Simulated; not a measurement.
Input:

Input:
```yaml
crystal:
  periodic: [false, false, false]
  atoms:
    - {symbol: Cu, position_ang: [-0.00000000, -0.00000000, -0.41954120]}
    - {symbol: F, position_ang: [0.00000000, 0.00000000, 1.35185499]}
basis:
  gaussian:
    orbitals: def2-TZVP
magnetization: {spin_polarized: false}
correlation: {method: mp2, electrons: outside_noble_gas}
relax: {f_tol: 0.003, max_steps: 100}
```

Q: Which total energy does the run end on?

A: -1739.09563 Eh (MP2/def2-TZVP). The basis has 76 functions.
